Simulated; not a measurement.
Results of a calculation; reference values are marked as such.
Po LXIX, 16 electrons, occupied as [Ne] 3s2 3p4.

Level of theory: scalar-relativistic Kohn-Sham, r2SCAN, spin-polarised, spherical densities, finite nucleus; open shells are filled with parallel spins first (spin-orbit coupling, left out, can overturn this in heavy ions); meta-GGA in the generalised Kohn-Sham scheme; Fermi nuclear charge, rms radius 5.5628 fm (a radial shooting solver on a logarithmic mesh with Libxc functionals).

Energy parts (hartree):
total: -16648.5713
kinetic: 19580.6356
electron-nucleus: -37539.2736
Hartree: 1505.7045
exchange-correlation: -195.6378

Orbitals (lengths in bohr, moments of r in powers of bohr; <r^-3> diverges for s and p1/2; r(90%) holds 90 % of the orbital's charge):
orbital	occ.	eigenvalue (hartree)	r(90%)	<r>	<r^4>	<r^-3>
1s up	1	-3643.029	0.0285	0.01554	3.133e-07	-
1s down	1	-3642.525	0.0285	0.01553	3.133e-07	-
2s up	1	-825.6666	0.101	0.06474	0.00004258	-
2s down	1	-825.4798	0.101	0.06473	0.00004250	-
2p up	3	-735.7841	0.0959	0.05892	0.00003530	33310
2p down	3	-735.3930	0.0959	0.05893	0.00003526	33290
3s up	1	-329.2068	0.229	0.1576	0.001178	-
3s down	1	-327.9986	0.230	0.1577	0.001183	-
3p up	3	-302.8562	0.233	0.1569	0.001227	9272
3p down	1	-301.6420	0.233	0.1570	0.001233	9259
3d up	0	-282.0612	0.212	0.1393	0.0008225	1147
3d down	0	-281.0776	0.212	0.1392	0.0008220	1152
4s up	0	-172.5064	0.417	0.2955	0.01335	-
4s down	0	-171.8373	0.418	0.2963	0.01351	-
4p up	0	-161.8854	0.428	0.3004	0.01468	3726
4p down	0	-161.2543	0.430	0.3014	0.01487	3709

The highest occupied level is 3p down at -8208.1 eV. The density falls to 0.001 e/bohr^3 at r = 0.50 bohr. Summed over all electrons, <r^2> = 0.2067 bohr^2, which gives a Langevin (diamagnetic) susceptibility term of -0.164 x 10^-6 cm^3/mol. The electron density at the nucleus is 3.481e+06 e/bohr^3 (large components only). Spin moment in Bohr magnetons: 2.

Run time: the run behind this took 0.11 s of wall time on one thread (processor not recorded).
